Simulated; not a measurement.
Results of a calculation; reference values are marked as such.
Pu28+, 66 electrons, occupied as [Kr] 4d10 4f13.75 5s2 5p4 6p0.25 (fractional occupations, a model configuration).

Level of theory: Dirac Kohn-Sham, PBE, spin-unpolarised, spherical densities, point nucleus; open shells fill j = l - 1/2 first (a radial shooting solver on a logarithmic mesh with Libxc functionals).

Energy parts (hartree):
part                       energy
total                 -29361.4943
kinetic                36569.6212
electron-nucleus      -74427.8676
Hartree                 8964.5588
exchange-correlation    -467.8067

Orbitals (lengths in bohr, moments of r in powers of bohr):
orbital,occ.,eigenvalue (hartree),<r>,<1/r>
1s1/2,2,-4516.062,0.01320,128.1
2s1/2,2,-873.5013,0.05461,32.51
2p1/2,2,-843.6414,0.04411,32.37
2p3/2,4,-686.8427,0.05462,23.37
3s1/2,2,-242.7658,0.1422,11.80
3p1/2,2,-229.2746,0.1335,11.69
3p3/2,4,-192.8423,0.1523,9.302
3d3/2,4,-171.8286,0.1311,9.206
3d5/2,6,-164.5195,0.1366,8.737
4s1/2,2,-82.54360,0.3069,5.093
4p1/2,2,-76.42441,0.3046,4.979
4p3/2,4,-66.65131,0.3403,4.165
4d3/2,4,-57.00482,0.3346,3.997
4d5/2,6,-55.19653,0.3450,3.834
4f5/2,6,-42.53529,0.3278,3.598
4f7/2,7.75,-42.04198,0.3327,3.537
5s1/2,2,-37.31220,0.5985,2.450
5p1/2,2,-34.72236,0.6116,2.364
5p3/2,2,-31.75806,0.6664,2.085
6p1/2,0.25,-20.24399,1.037,1.384
6p3/2,0,-18.95216,1.107,1.261

The highest occupied level is 6p1/2 at -550.87 eV. The density falls to 0.001 e/bohr^3 at r = 1.69 bohr. Summed over all electrons, <r^2> = 7.385 bohr^2, which gives a Langevin (diamagnetic) susceptibility term of -5.85 x 10^-6 cm^3/mol.

Run time: the calculation behind this took 0.22 s (wall time) on one thread (processor not recorded).
